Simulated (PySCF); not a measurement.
NMR parameters of In(NMe3)Me3

In(NMe3)Me3, C6H18InN.

Cartesian coordinates in Å; atom numbers follow the order of the lines, from 1:
```xyz
26

In    0.0017    0.0106   -1.3195
N    -0.0095   -0.0089    1.1265
C     0.7379   -1.1797    1.5653
C     0.6238    1.2195    1.5871
C    -1.3962   -0.0794    1.5666
H     0.7720   -1.2491    2.6704
H     1.7671   -1.1285    1.1837
H     0.2686   -2.0902    1.1685
H     1.6509    1.2738    1.2013
H     0.0671    2.0883    1.2091
H     0.6569    1.2696    2.6931
H    -1.9507    0.7916    1.1904
H    -1.8666   -0.9877    1.1655
H    -1.4711   -0.0969    2.6718
C     2.1750    0.0099   -1.5718
H     2.4202    0.1134   -2.6411
H     2.6339   -0.9275   -1.2209
H     2.6546    0.8521   -1.0482
C    -1.0803    1.8920   -1.5937
H    -1.2810    2.0485   -2.6659
H    -0.4988    2.7581   -1.2406
H    -2.0541    1.8915   -1.0789
C    -1.0925   -1.8615   -1.6074
H    -2.1314   -1.7942   -1.2480
H    -0.6038   -2.7140   -1.1101
H    -1.1352   -2.0952   -2.6834
```

GIAO calculations in PySCF 2.14 on the PBE0-D3(BJ)/def2-SVP structure: isolated species, scalar relativity only through the core potential, equivalent atoms averaged; basis pcSseg-1 (def2-TZVP on In).

Q: Give the isotropic shieldings (ppm) with KT2, PBE0.

A: 
```csv
atoms,environment,KT2,PBE0
N2,"nitrogen bonded to 3 C, In",214.9,225.0
C3/C4/C5,"carbon bonded to N, 3 H",135.0,137.4
C15/C19/C23,"carbon bonded to In, 3 H",194.1,197.2
H6/H7/H8/H9/H10/H11/H12/H13/H14,hydrogen on a carbon bonded to N,28.95,29.12
H16/H17/H18/H20/H21/H22/H24/H25/H26,hydrogen on a carbon bonded to In,31.53,31.71
HOMO–LUMO gap (eV),–,5.06,7.04
```

Q: And the chemical shifts, against references computed in the same way?

A: 
```csv
atoms,"nucleus, reference",KT2,PBE0
N2,"15N, NH3",49.4,40.7
C3/C4/C5,"13C, TMS",48.2,47.0
C15/C19/C23,"13C, TMS",-10.9,-12.8
H6/H7/H8/H9/H10/H11/H12/H13/H14,"1H, TMS",2.23,2.15
H16/H17/H18/H20/H21/H22/H24/H25/H26,"1H, TMS",-0.35,-0.44
```

Q: Which part of the shielding of N2 depends on the functional?

A: Diamagnetic: KT2 325, PBE0 325 ppm; paramagnetic: KT2 -110, PBE0 -100 ppm. The diamagnetic part, set mainly by inner electrons, hardly moves; the paramagnetic part goes with low-lying magnetically allowed excitations and carries the spread.

In is described by an effective core potential, so it has no shielding of its own here; spin–orbit effects on the atoms bonded to it, which can be large, are absent, and the values of these neighbours are rough. Experimental scales use liquid or dissolved standards, which lie at an offset from isolated NH3 (liquid NH3: subtract about 20 ppm).

Wall time of the runs with 26 atoms in the input: PBE0/pcSseg-1 In:def2-TZVP NMR shielding, 1.8 min; KT2/pcSseg-1 In:def2-TZVP NMR shielding, 2.3 min. They ran on one thread of Intel Xeon Platinum 8259CL. This isn't a like-for-like benchmark. The hosts were shared with other jobs.
